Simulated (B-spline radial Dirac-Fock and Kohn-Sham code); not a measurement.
# The Pt-like isoelectronic sequence (78 electrons), Z = 87 to 95

The computed values come from a radial atomic solver: Dirac-Fock (average of configuration) total-energy differences with a finite nucleus, the Breit interaction including its frequency dependence, and self-energy and vacuum-polarisation corrections. Binding energies in eV, tabulated ground configurations ([Xe] 4f14 5d10 throughout). Correlation and solid-state effects are left out.

```
  ion   3p3/2   4p3/2  5p1/2  outermost level  NIST ionisation energy
 Fr⁹⁺  3792.9   969.6  306.0    179.0 (5d5/2)               179 ± 2.2
Ra¹⁰⁺  3937.9  1029.9  340.2    205.3 (5d5/2)             204.9 ± 2.4
Ac¹¹⁺  4086.5  1092.2  376.0    232.9 (5d5/2)               233 ± 2.5
Th¹²⁺  4238.6  1156.6  413.3    261.8 (5d5/2)                 262 ± 3
Pa¹³⁺       ?       ?      ?                ?                       ?
 U¹⁴⁺  4553.3  1291.3  492.5    323.2 (5d5/2)                 323 ± 3
Np¹⁵⁺  4715.9  1361.7  534.5    355.7 (5d5/2)                 355 ± 3
Pu¹⁶⁺  4882.1  1434.0  578.0    389.4 (5d5/2)                 389 ± 3
Am¹⁷⁺  5051.7  1508.3  623.0    424.3 (5d5/2)                 424 ± 3
```

Q: Fill in the row of Pa¹³⁺.

A: 3p3/2 4394.2, 4p3/2 1222.9, 5p1/2 452.1, outermost 291.9 (5d5/2), NIST 292 ± 3 eV.

NIST's values are for the lowest levels; a dash marks a value that is missing or belongs to another shell. Their kind here: theoretical.
